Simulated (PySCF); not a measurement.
# A survey of ¹⁹F NMR shifts

- PBE0/pcSseg-1 with gauge-including orbitals
- geometry: GFN2-xTB
- run in PySCF
- no solvent, one computed conformer, non-relativistic Hamiltonian, averaged over atoms made equivalent by symmetry, fast rotation or ring inversion

Shieldings were converted by a linear fit to measured shifts: ¹⁹F: δ = 146.13 − 0.903σ +14.6 on sp3 carbon (rms 6.0 ppm, 223 shifts, 7.0 ppm with the 5 outliers that the fit left out vs CFCl3, solution or neat liquid). Occasional misses reach two or three times the rms, and more in compound classes unlike the fitted ones.

Problem. Give the ¹⁹F shifts of `F/C(=C\C(F)(F)F)CCl`, `Nc1nc(C(F)(F)F)cs1`.

Solution. 
| compound | environment | δ (ppm) |
| --- | --- | --- |
| [F:1]/[C:2](=[CH:3]\[C:4]([F:5])([F:6])[F:7])[CH2:8][Cl:9] | F5/6/7: fluorine of a CF3 group (×3) | -58.4 |
| [F:1]/[C:2](=[CH:3]\[C:4]([F:5])([F:6])[F:7])[CH2:8][Cl:9] | F1: vinylic fluorine | -91.6 |
| Nc1nc(C(F)(F)F)cs1 | fluorine of a CF3 group (×3) | -66.6 |

Problem. Match the shifts -71.8, -139.1, -161.7, -214.9 ppm to `CNC(=O)[C@H](F)C1CC1`, `FC(F)(F)[C@@H]1C(Cl)=C[C@H]1[SiH3]`, `Cc1cc(F)[nH]n1`, `CS[C@@](F)([SiH3])C[SiH2][SiH3]`.

Solution. -71.8: FC(F)(F)[C@@H]1C(Cl)=C[C@H]1[SiH3] (fluorine of a CF3 group); -139.1: Cc1cc(F)[nH]n1 (aryl fluorine); -161.7: CS[C@@](F)([SiH3])C[SiH2][SiH3] (fluorine on an sp3 carbon); -214.9: CNC(=O)[C@H](F)C1CC1 (fluorine on an sp3 carbon).

Timing: 6 timed runs behind this (PBE0/pcSseg-1 NMR shielding; inputs of 12 to 21 atoms) needed 14 s to 2.2 min of wall time each (median 38 s), on one thread of various Arm Neoverse and Intel Xeon processors (where recorded). Some hosts were shared with other jobs, which can slow a run.
